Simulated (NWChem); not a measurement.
System: C3H2F2O; SMILES FC1=C(F)OC1

Input file for NWChem:

```
start job
memory heap 200 mb stack 900 mb global 1100 mb
geometry units angstroms
  F      0.251998     1.945203     0.276992
  C     -0.168898     0.696441     0.094471
  C      0.354308    -0.516012    -0.065837
  F      1.525087    -1.105603    -0.127161
  O     -0.833188    -1.199218    -0.183067
  C     -1.528844     0.059023    -0.019477
  H     -2.147079     0.053782     0.876379
  H     -2.114775     0.303084    -0.903741
end
basis spherical
  * library def2-svp
end
dft
  xc pbe0
  iterations 150
end
driver
  maxiter 120
end
task dft optimize
task dft freq
```

The level has its own optimisation; frequencies are unscaled. Brackets give each atom's bonded neighbours.

Problem. Predict the main results of this run. (PBE0/def2-SVP.) Quantities: r C–F [C(CCF)–F(C)] (Å); r C–C [C(CCF)–C(CFO)] (Å); r C–C [C(CCF)–C(CHHO)] (Å); r C–F [C(CFO)–F(C)] (Å); highest harmonic frequency (cm⁻¹); lowest (cm⁻¹); zero-point energy (kcal/mol); dipole (D).

Solution. 
```yaml
r C–F [C(CCF)–F(C)] (Å): 1.315
r C–C [C(CCF)–C(CFO)] (Å): 1.335
r C–C [C(CCF)–C(CHHO)] (Å): 1.501
r C–F [C(CFO)–F(C)] (Å): 1.295
highest harmonic frequency (cm⁻¹): 3181
lowest (cm⁻¹): 261
zero-point energy (kcal/mol): 30.6
dipole (D): 1.57
```
